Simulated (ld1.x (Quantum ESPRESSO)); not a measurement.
# Logarithmic derivatives: thorium (Th), TM semilocal

```
Element                 : Th (Z = 90)
Generator               : ld1.x (Quantum ESPRESSO) 7.5
Type                    : norm-conserving Troullier–Martins (semilocal form)
Functional              : PBEsol
Relativity              : scalar-relativistic
Frozen core             : [Xe] 4f14 5d10
Valence charge          : 12
Reference configuration : 5f0 6s2 6p6 6d2 7s0 7p0 (charge +2)
Partial waves           : 6p (bound): rc 2.05 bohr; 6d (bound): rc 4.20 bohr; 5f (bound, empty): rc 1.80 bohr; 6s (bound): rc 1.70 bohr
Local potential         : the s channel
Core correction         : none
```

The phase is arctan(r·u′/u) with u = r·R(r), unwrapped; energies in Ry, scanned from -6 to 5 Ry. A pole is an energy at which the radial function vanishes at the test radius. The pseudo phase is shifted by a multiple of π to meet the all-electron one at the reference energy, and phase errors are pseudo minus all-electron; the curves can meet again beyond the range given. Levels narrower than the energy grid can be missing from the lists of poles.

```json
{"channel": "s", "radius (bohr)": "4.57", "reference energy (Ry)": "-4.33", "poles, all-electron": "-0.74, 2.23", "poles, pseudo": "-0.77, 2.08", "unbroken range about the reference energy with phases within 0.05 rad": "below -1.3", "phase error 1 Ry above the reference energy (rad)": "-0.000"}
{"channel": "p", "radius (bohr)": "4.57", "reference energy (Ry)": "-2.66", "poles, all-electron": "-2.65, 0.01, 3.26", "poles, pseudo": "-2.65, -0.01, 3.03", "unbroken range about the reference energy with phases within 0.05 rad": "below -0.8", "phase error 1 Ry above the reference energy (rad)": "-0.000"}
{"channel": "d", "radius (bohr)": "4.57", "reference energy (Ry)": "-1.09", "poles, all-electron": "-0.98, 1.28, 4.85", "poles, pseudo": "-0.98, 1.22, 4.42", "unbroken range about the reference energy with phases within 0.05 rad": "below 0.1", "phase error 1 Ry above the reference energy (rad)": "-0.016"}
{"channel": "f", "radius (bohr)": "4.57", "reference energy (Ry)": "-1.23", "poles, all-electron": "-1.21, 0.63, 3.29", "poles, pseudo": "-1.21, 0.65, 3.39", "unbroken range about the reference energy with phases within 0.05 rad": "below 1.5", "phase error 1 Ry above the reference energy (rad)": "+0.014"}
```

Phases in the s channel:

```
E (Ry)  all-electron  pseudo
 -6.00         1.472   1.472
 -5.48         1.466   1.466
 -4.96         1.458   1.459
 -4.44         1.449   1.449
 -3.92         1.439   1.439
 -3.40         1.424   1.424
 -2.88         1.402   1.402
 -2.36         1.364   1.364
 -1.84         1.277   1.276
 -1.32         0.554   0.503
 -0.80        -1.540  -1.554
 -0.28        -1.726  -1.741
  0.24        -2.000  -2.069
  0.76        -3.977  -4.155
  1.28        -4.547  -4.576
  1.80        -4.662  -4.678
  2.32        -4.722  -4.739
  2.84        -4.774  -4.800
  3.36        -4.846  -4.915
  3.88        -5.054  -5.838
  4.40        -7.140  -7.614
  4.92        -7.681  -7.762
```

The calculation behind this took 7.1 s of wall time on one thread (processor not recorded).
